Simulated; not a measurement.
The numbers below are computed, except where a source is named.
Problem. The mean radii <r> (bohr) of the occupied orbitals of an atom or ion are listed with their occupations. Level of theory: scalar-relativistic Kohn-Sham, exchange-only LDA, spin-polarised, spherical densities, finite nucleus; Fermi nuclear charge, rms radius of each element as measured or else 0.836 A^(1/3) + 0.57 fm (a radial shooting solver on a logarithmic mesh with Libxc functionals).

orbital  occ.      <r>
1s up       1  0.01481
1s down     1  0.01481
2s up       1  0.06226
2s down     1  0.06226
2p up       3  0.05720
2p down     3  0.05720
3s up       1   0.1606
3s down     1   0.1606
3p up       3   0.1636
3p down     3   0.1636
3d up       5   0.1484
3d down     5   0.1484
4s up       1   0.3505
4s down     1   0.3505
4p up       3   0.3754
4p down     3   0.3754
4d up       5   0.3916
4d down     5   0.3916
4f up       7   0.3973
4f down     7   0.3973
5s up       1   0.7496
5s down     1   0.7495
5p up       3   0.8475
5p down     3   0.8472
5d up       5    1.035
5d down     5    1.033
6s up       1    1.738
6s down     1    1.734
6p up       3    2.157
6p down     2    2.162

Name the element and its charge. Open shells, if any, are filled with parallel spins first.

Solution. Z = 87, francium, charge +2: Fr2+ in [Hg] 6p5. The 1s radius gives Z: for a bare nucleus <r> = (2 gamma + 1)/(2Z) with gamma = sqrt(1 - (Z/c)^2), 0.01463 bohr for Z = 87, and screening makes it slightly larger (0.01481 here). The occupations add up to 85, and the charge is Z minus that.

Timing: the run behind this needed 0.4 s on one thread (processor not recorded).
